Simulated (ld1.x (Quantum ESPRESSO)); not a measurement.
Pseudopotential generation for sulfur (S): PAW, LDA (PZ), non-relativistic.

The input file (ld1.x (Quantum ESPRESSO) 7.5):

```
&input
   title='S', zed=16., rel=0, dft='PZ', iswitch=3,
   config='[Ne] 3s2 3p2.5 3d-2',
   nld=3, rlderiv=1.50, eminld=-4.0, emaxld=5.0, deld=0.02
 /
 &inputp
   pseudotype=3, lpaw=.true., tm=.true., lloc=-2, rcloc=1.05,
   nlcc=.true., new_core_ps=.true., rcore=0.75,
   which_augfun='PSQ', rmatch_augfun_nc=.true.,
   file_pseudopw='S.UPF', file_wfcaegen='ae.wfc', file_wfcncgen='nc.wfc', file_beta='beta', file_chi='chi', file_wfcusgen='us.wfc'
 /
6
3S  1  0   2.00   0.00  0.90  1.25  0.0
3S  1  0   0.00  -1.85  0.90  1.25  0.0
3P  2  1   2.50   0.00  1.25  1.35  0.0
3P  2  1   0.00  -1.25  1.25  1.35  0.0
3D  3  2  -2.00  -0.15  1.00  1.25  0.0
3D  3  2  -2.00   0.90  1.00  1.25  0.0
 &test
   configts(1)='3s2 3p2.5'
 /
```

Command:

```bash
ld1.x < S.in > S.out
```

Output (shortened: banner, matrices, multipoles, cross overlaps and the repeated all-electron block are left out):

```
Program LD1 v.7.5
     --------------------------- All-electron run ----------------------------

     S

     atomic number is 16.00
     dft =PZ   lsd =0 sic =0 latt =0  beta=0.20 tr2=1.0E-14
     Exchange-correlation= PZ
                           (   1   1   0   0   0   0   0)
     mesh =1151 r(mesh) =  99.72449 a.u. xmin = -7.00 dx = 0.01250
     1 Ry =  13.60569312 eV

     n l     nl                  e(Ry)          e(Ha)          e(eV)
     1 0     1S 1( 2.00)      -176.9716       -88.4858     -2407.8208
     2 0     2S 1( 2.00)       -16.7550        -8.3775      -227.9633
     2 1     2P 1( 6.00)       -12.8617        -6.4308      -174.9921
     3 0     3S 1( 2.00)        -2.4422        -1.2211       -33.2283
     3 1     3P 1( 2.50)        -1.6415        -0.8207       -22.3332

     final scf error:  3.9E-15 reached in  28 iterations

     Etot =    -791.825915 Ry,    -395.912958 Ha,  -10773.340407 eV

     Ekin =     790.242170 Ry,     395.121085 Ha,   10751.792462 eV
     Encl =   -1868.251611 Ry,    -934.125806 Ha,  -25418.858097 eV
     Eh   =     333.438337 Ry,     166.719168 Ha,    4536.659685 eV
     Exc  =     -47.254811 Ry,     -23.627405 Ha,    -642.934457 eV

     normalization and overlap integrals

     s(1S/1S) =  1.000000  <r> =   0.0976  <r2> =    0.0128  r(max) =   0.0641
     s(2S/2S) =  1.000000  <r> =   0.4827  <r2> =    0.2773  r(max) =   0.3926
     s(2P/2P) =  1.000000  <r> =   0.4435  <r2> =    0.2459  r(max) =   0.3254
     s(3S/3S) =  1.000000  <r> =   1.6114  <r2> =    2.9926  r(max) =   1.3874
     s(3P/3P) =  1.000000  <r> =   1.8250  <r2> =    3.9016  r(max) =   1.5142

     ------------------------ End of All-electron run ------------------------

     --------------------- Generating PAW atomic setup --------------------

      Generating local potential from pseudized AE potential:
      Matching radius rcloc =   1.0500
      Enforcing V''(0)=0 (lloc=-2)

      Local pseudo, rcloc= 1.054 Estimated cut-off energy=    27.21 Ry

      Computing core charge for nlcc:

       r > 0.75 : true rho core
      Core charge pseudized with two Bessel functions
      Integrated core pseudo-charge :   6.50
      Wfc-us  3S rcutus= 1.255  Estimated cut-off energy=    27.17 Ry
      Wfc-us  3S rcutus= 1.255  Estimated cut-off energy=    27.94 Ry
      Wfc-us  3P rcutus= 1.353  Estimated cut-off energy=    39.99 Ry
      Wfc-us  3P rcutus= 1.353  Estimated cut-off energy=    40.56 Ry
      Wfc-us  3D rcutus= 1.255  Estimated cut-off energy=    68.91 Ry
      Wfc-us  3D rcutus= 1.255  Estimated cut-off energy=    70.78 Ry

     Required augmentation: PSQ   radius:    1.350000

     Q pseudized with Bessel functions
     Expected ecutrho=     370.9008 due to l1=  2   l2=  2

     Estimated PAW energy =  -61.722049 Ryd

     ------------------- End of pseudopotential generation -------------------

     Computing logarithmic derivative in   1.50483
     Computing logarithmic derivative in   1.50483
     Computing the partial wave expansion
     R is outside the sphere for l=    0 j= 0.00
     R is outside the sphere for l=    0 j= 0.00
     R is outside the sphere for l=    1 j= 0.00
     R is outside the sphere for l=    1 j= 0.00
     R is outside the sphere for l=    2 j= 0.00
     R is outside the sphere for l=    2 j= 0.00

     ---------------------- Testing the pseudopotential ----------------------

     S

     atomic number is 16.00   valence charge is  6.00
     dft = SLA  PZ   NOGX NOGC   lsd =0 sic =0 latt =0  beta=0.20 tr2=1.0E-14
     mesh =1151 r(mesh) =  99.72449 xmin = -7.00 dx = 0.01250

     n l     nl             e AE (Ry)        e PS (Ry)    De AE-PS (Ry)
     1 0     3S   1( 2.00)       -2.44224       -2.44224        0.00000
     2 1     3P   1( 2.50)       -1.64146       -1.64146        0.00000

     eps = 1.9E-23  iter =  1

     Etot =    -791.825915 Ry,    -395.912958 Ha,  -10773.340407 eV
     Etotps =   -61.722049 Ry,     -30.861025 Ha,    -839.771259 eV

     Ekin =      24.607173 Ry,      12.303586 Ha,     334.797644 eV
     Encl =     -49.647692 Ry,     -24.823846 Ha,    -675.491262 eV
     Ehrt =      10.573281 Ry,       5.286640 Ha,     143.856816 eV
     Ecxc =     -47.254811 Ry,     -23.627405 Ha,    -642.934457 eV
     (Ecc =     -16.321304 Ry,      -8.160652 Ha,    -222.062652 eV)

     ---------------------- End of pseudopotential test ----------------------
```

Generation and configuration tests took about 0.96 s on one core of a shared server CPU.
